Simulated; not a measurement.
One change: `NC(=S)[TeH]` becomes `NC(O)=S`.

PBE0-D4/def2-TZVP geometries, multiplicity 1. Each molecule was computed in one conformer, which needn't be the lowest.

Elements past krypton have def2 core potentials.  Spin–orbit coupling is left out; it splits and shifts lone-pair levels of the heavy atoms by tenths of an eV.

```tsv
property	`NC(=S)[TeH]`
HOMO energy (ωB97M-V/def2-TZVPP) / eV	-8.34
LUMO energy (PBE/def2-TZVPP) / eV	-2.16
HOMO–LUMO gap (B3LYP/def2-TZVPP) / eV	4.43
size of the dipole moment (PBE/def2-TZVPP) / D	3.38
zero-point energy (PBE0-D4/def2-TZVP) / kJ/mol	106.1
HOMO–LUMO gap (PBE0/def2-TZVPP) / eV	4.89
```

Problem. What does the change do to each property? (Estimate.)

Solution. Computed: 
```tsv
property	`NC(O)=S`	shift
HOMO energy (ωB97M-V/def2-TZVPP) / eV	-8.71	-0.37
LUMO energy (PBE/def2-TZVPP) / eV	-1.25	0.91
HOMO–LUMO gap (B3LYP/def2-TZVPP) / eV	5.73	1.30
size of the dipole moment (PBE/def2-TZVPP) / D	3.27	-0.11
zero-point energy (PBE0-D4/def2-TZVP) / kJ/mol	130.0	23.9
HOMO–LUMO gap (PBE0/def2-TZVPP) / eV	6.21	1.32
```

With PBE0 the HOMO falls by 0.23 eV and the LUMO rises by 1.09 eV, so the gap widens by about 1.32 eV. PBE moves the HOMO by -0.10 eV and ωB97M-V by -0.37 eV. Dipoles are sizes alone; their direction can turn.

Positive LUMOs are unbound, so they and the gaps depend on the basis.

B3LYP here is the variant with VWN-RPA as its local correlation; programs differ in this.

Wall times of runs on species here (7 atoms): PBE0-D4/def2-TZVPP single point (2 runs), 1.6 to 2.6 s each; B97M-V/def2-TZVPP single point (2 runs), 3.8 to 7.5 s each; wB97M-V/def2-TZVPP single point (2 runs), 5.5 to 9 s each; PBE0-D4/def2-TZVP relaxation (2 runs), 23 to 26 s each; PBE0-D4/def2-TZVP vibrational analysis (2 runs), 58 to 78 s each. They ran on 2 threads of AMD EPYC 9R45 or Arm Neoverse V1. The hosts were shared with other jobs. The program was a development build.
